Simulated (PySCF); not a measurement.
Order these species by their calculated properties.

Each SMILES stands for a single optimised conformer of the isolated species, non-relativistic unless stated; the electronic structure was computed with PySCF and density fitting.

The conformers computed, where there is a choice (atom-mapped SMILES and torsion angles):
- `[CH3:1][C:2](=[O:3])[O:4][C@@H:5]1[SiH2:6][O:7][Si@H:8]1[O:9][SiH3:10]`: C1–C2–O4–C5 -178°, C2–O4–C5–Si6 -28°, O7–Si8–O9–Si10 30°
- `[CH:1]#[C:2][CH2:3][P:4]([C:5](=[O:6])[O:7][CH3:8])[C:9]([F:10])([F:11])[F:12]`: C2–C3–P4–C5 176°, C3–P4–C5–O6 31°, P4–C5–O7–C8 -178°, C3–P4–C9–F10 177°
- `[CH3:1][O:2][Si@H:3]1[SiH2:4][Si@@H:5]([O:6][SiH3:7])[SiH2:8]1`: C1–O2–Si3–Si4 -53°, Si4–Si5–O6–Si7 40°
- `[F:1][C:2]([F:3])([F:4])[O:5][C:6]1([O:7][SiH3:8])[CH2:9][CH2:10]1`: F1–C2–O5–C6 -72°, C2–O5–C6–O7 65°, O5–C6–O7–Si8 64°
- `[CH2:1]=[CH:2][C:3](=[CH2:4])/[CH:5]=[C:6](/[F:7])[S:8](=[O:9])(=[O:10])[OH:11]`: C1–C2–C3–C4 171°, C2–C3–C5–C6 139°, C5–C6–S8–O9 97°, H–O11–S8–C6 -89°
- `[CH3:1][CH2:2]/[C:3](=[CH:4]/[C:5]([CH3:6])=[O:7])[CH2:8][CH2:9][F:10]`: C1–C2–C3–C4 -99°, C3–C4–C5–C6 -171°, C2–C3–C8–C9 96°, C3–C8–C9–F10 -65°
- `[CH3:1][O:2][Si@@H:3]([SiH3:4])[PH2:5]`: C1–O2–Si3–Si4 -168°, H–P5–Si3–O2 -170°, H–P5–Si3–O2 -77°
- `[F:1][CH:2]([F:3])[c:4]1[cH:5][cH:6][cH:7][n-:8]1`: F1–C2–C4–C5 -59°
- `[CH2:1]=[CH:2][P:3]([SiH3:4])[C:5](=[O:6])[O:7][CH3:8]`: C1–C2–P3–Si4 77°, C2–P3–C5–O6 12°, P3–C5–O7–C8 -178°
- `[CH3:1][C@@H:2]([CH2:3][Cl:4])[CH2:5][c:6]1[n:7][cH:8][n:9][s:10]1`: C1–C2–C3–Cl4 65°, C1–C2–C5–C6 176°, C2–C5–C6–N7 -45°

The conformers of `CC[C@@H]1CCC(=O)C[C@H]1F`, `CC[C@H](C#N)[SiH2]N[SiH2]P` and `C[Si@]1(O[SiH3])[SiH2]O[SiH2][SiH2]1` aren't listed.

(1) Rank by HOMO energy, highest first (PBE0/pcSseg-1 at GFN2-xTB geometries).
A. `FC(P(CC#C)C(=O)OC)(F)F`
B. `[C@@H]1(F)CC(=O)CC[C@H]1CC`
C. `CC[C@H](C#N)[SiH2]N[SiH2]P`
D. `CC(=O)O[C@@H]1[SiH2]O[Si@H]1O[SiH3]`

(2) Give the two extremes of that set in hartree.

(3) Rank by dipole moment, lowest first (PBE0/pcSseg-1 at GFN2-xTB geometries).
A. `CC(=O)O[C@@H]1[SiH2]O[Si@H]1O[SiH3]`
B. `CO[Si@H]1[SiH2][Si@@H](O[SiH3])[SiH2]1`
C. `C#CCP(C(=O)OC)C(F)(F)F`
D. `C=CC(=C)/C=C(/F)S(=O)(=O)O`
E. `FC(F)(OC1(CC1)O[SiH3])F`

(4) By how much do the two ends of that ranking differ?

(5) Rank by HOMO–LUMO gap, lowest first (PBE0/pcSseg-1 at GFN2-xTB geometries).
A. `C#CCP(C(=O)OC)C(F)(F)F`
B. `CC(=O)O[C@@H]1[SiH2]O[Si@H]1O[SiH3]`
C. `O([SiH3])C1(CC1)OC(F)(F)F`
D. `C[Si@]1(O[SiH3])[SiH2]O[SiH2][SiH2]1`
E. `C=CC(=C)/C=C(/F)S(=O)(=O)O`
F. `CC/C(=C/C(C)=O)CCF`
G. `[Si@H](P)(OC)[SiH3]`

(6) Rank by smallest rotational constant, highest first (GFN2-xTB).
A. `FC(F)(F)OC1(O[SiH3])CC1`
B. `CO[Si@@H]([SiH3])P`
C. `c1cc[n-]c1C(F)F`
D. `C=CC(=C)/C=C(/F)S(=O)(=O)O`
E. `CC(=O)O[C@@H]1[SiH2]O[Si@H]1O[SiH3]`
F. `C[C@@H](CCl)CC1=NC=NS1`
G. `C=CP([SiH3])C(=O)OC`
H. `F[Si-2](F)(F)(F)(F)F`

(7) By how much do the two ends of that ranking differ?

Results:

(1) B (-7.31 eV), C (-7.57 eV), D (-7.71 eV), A (-7.88 eV).

(2) `C#CCP(C(=O)OC)C(F)(F)F`: -0.290 Eh; `CC[C@@H]1CCC(=O)C[C@H]1F`: -0.269 Eh.

(3) B (0.70 D), C (1.78 D), D (2.39 D), E (2.74 D), A (2.99 D).

(4) By 2.29 D, between `CC(=O)O[C@@H]1[SiH2]O[Si@H]1O[SiH3]` and `CO[Si@H]1[SiH2][Si@@H](O[SiH3])[SiH2]1`.

(5) E (5.40 eV), F (5.69 eV), D (5.91 eV), G (6.89 eV), A (7.07 eV), B (7.43 eV), C (8.21 eV).

(6) H (2.275 GHz), C (1.302 GHz), B (1.100 GHz), G (0.775 GHz), A (0.715 GHz), D (0.600 GHz), F (0.538 GHz), E (0.389 GHz).

(7) By 1.886 GHz, between `F[Si-2](F)(F)(F)(F)F` and `CC(=O)O[C@@H]1[SiH2]O[Si@H]1O[SiH3]`.

Cost: 14 timed runs behind this (PBE0/pcSseg-1 NMR shielding; inputs of 7 to 23 atoms) took 9.1 s to 5.8 min of wall time each (median 1.7 min), on one thread of various AMD EPYC, Arm Neoverse and Intel Xeon processors (where recorded). Some hosts were shared, so the times are rough.
